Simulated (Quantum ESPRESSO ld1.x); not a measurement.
Task: These are the eigenvalues of the occupied orbitals of an atom or ion with whole-number occupations (hartree). All-electron calculation, scalar-relativistic Kohn-Sham, PBE, spin-unpolarised, spherical densities, point nucleus. Program: ld1.x of Quantum ESPRESSO 7.5.

orbital  eigenvalue
1s         -5391.11
2s         -1046.15
2p         -834.258
3s         -271.830
3p         -214.327
3d         -172.074
4s         -72.9819
4p         -54.3090
4d         -38.2061
4f         -22.0257
5s         -16.9853
5p         -10.9907
5d         -5.45401
6s         -2.53505
6p         -1.18353
5f         -0.45249
7s         -0.35573

Which element is it, and in what charge state? The configuration may be excited.

Result: Z = 101, mendelevium, charge +1: Md+ in [Rn] 5f13 7s1. The list shows which subshells hold electrons but not how many an open one holds; the 1s level, -5391.1 hartree, gives Z - s = 103.8 by -(Z - s)^2/2, which with screening and relativity narrows Z to a few neighbours, and the depths of the outer levels then fix element, charge and occupations together.

Run time: the calculation behind this took 1.3 s (wall time) on one thread (processor not recorded).
